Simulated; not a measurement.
The structure below was handed to an optimiser as a first guess. HfH(OH)3, start shape: tetrahedral.

```xyz
8

Hf    -0.1635     0.0000     0.4664
H     -0.1635     0.0000     2.4926
O      2.0714     0.0000    -0.3237
H      2.7509     0.0000     0.3685
O     -1.2810     1.9355    -0.3237
H     -0.9667     2.2702    -1.1782
O     -1.2810    -1.9355    -0.3237
H     -0.9667    -2.2702    -1.1782
```
Charge 0, spin multiplicity 1.

Method: PBE0/def2-TZVP with def2 ECPs, restricted as run.

After 16 energy evaluations the energy has fallen by 103.5 kcal/mol and the intended bonds are there, in a shape that is tetrahedral. The end point (C3v): first-order saddle, 87i cm⁻¹. The lowest imaginary mode moves mainly H6, H8, H4. The symmetry of the start probably held the run here.
Pushed off the saddle, the structure relaxes by a further 0.02 kcal/mol and now the bonds are those of the previous point, in a shape that is tetrahedral (now against before: another conformation or arrangement). The end point (C3): minimum.

Final geometry:
```xyz
8

Hf    -0.0620     0.0000     0.2905
H     -0.4506     0.0000     2.1116
O      1.8560     0.0193     0.1827
H      2.7559    -0.1988    -0.0358
O     -0.8791     1.5954    -0.4008
H     -1.0183     2.4272    -0.8410
O     -0.8464    -1.6146    -0.3939
H     -1.3556    -2.2280    -0.9132
```

Spin–orbit coupling is left out, which matters for heavy atoms. Bonds are judged by distance (1.2 times the sum of covalent radii, 1.32 for bridging hydrogen, 1.5 where pieces are held stiffly; atoms across a flat four-ring of two O, N, S or halogen bridges, and doubly bridged s-block atoms, are not joined).
